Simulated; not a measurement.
C8H9, charge +1, singlet, geometry from GFN2-xTB (a state made from the parent by changing its charge); HF/6-31G*.

The program was given this input:
Input:
```yaml
crystal:
  periodic: [false, false, false]
  atoms:
    - {symbol: C, position_ang: [-2.84464279, 0.04649701, 0.04060644]}
    - {symbol: C, position_ang: [-1.48483725, 0.02225562, 0.02242319]}
    - {symbol: C, position_ang: [-0.76721335, -1.12416684, -0.46941049]}
    - {symbol: C, position_ang: [0.59476820, -1.13705917, -0.48473511]}
    - {symbol: C, position_ang: [1.33864793, -0.02942992, -0.01831570]}
    - {symbol: C, position_ang: [2.80491693, -0.04042694, -0.03932069]}
    - {symbol: C, position_ang: [0.64740215, 1.10710817, 0.46627047]}
    - {symbol: C, position_ang: [-0.71265377, 1.14338300, 0.49109166]}
    - {symbol: H, position_ang: [-3.42911114, -0.79014362, -0.31122033]}
    - {symbol: H, position_ang: [-3.38924429, 0.90372228, 0.40659655]}
    - {symbol: H, position_ang: [-1.33265729, -1.97290228, -0.82446482]}
    - {symbol: H, position_ang: [1.12585374, -2.00167110, -0.85463579]}
    - {symbol: H, position_ang: [3.21163936, -1.01549099, -0.29212431]}
    - {symbol: H, position_ang: [3.20888197, 0.29839456, 0.91641367]}
    - {symbol: H, position_ang: [3.16210023, 0.68717761, -0.77495889]}
    - {symbol: H, position_ang: [1.22144110, 1.95096191, 0.82007961]}
    - {symbol: H, position_ang: [-1.23723184, 2.01098602, 0.86265594]}
basis:
  gaussian:
    orbitals: 6-31G*
hamiltonian:
  xc: hf
total_charge: 1
accuracy: high
```

Problem. What does the program print? Leave out banner, timings and long lists.

Solution. 
```
Functional definition: HF
3348 factors; integrals over basis functions are off by at most 9.4e-9 eV
mean field evaluation 1: about -8374.4035 eV, gradient 4.0e1 eV
mean field evaluation 2: about -8374.4175 eV, gradient 4.0e1 eV
mean field evaluation 4: about -8379.1738 eV, gradient 6.0e0 eV
mean field evaluation 8: about -8379.2873 eV, gradient 2.5e-1 eV
mean field -8379.28789933 eV, -307.9331506149 hartree, gradient 2.4e-8 eV, S^2 0.000000; 0 other end points of the search recorded, 0 dependent functions left out
reference -8379.28789933 eV, -307.9331506149 hartree; 28, 28 occupied and 110, 110 virtual orbitals, 3348 factors
Total energy: -8379.28789933 eV, -307.9331506149 hartree
```
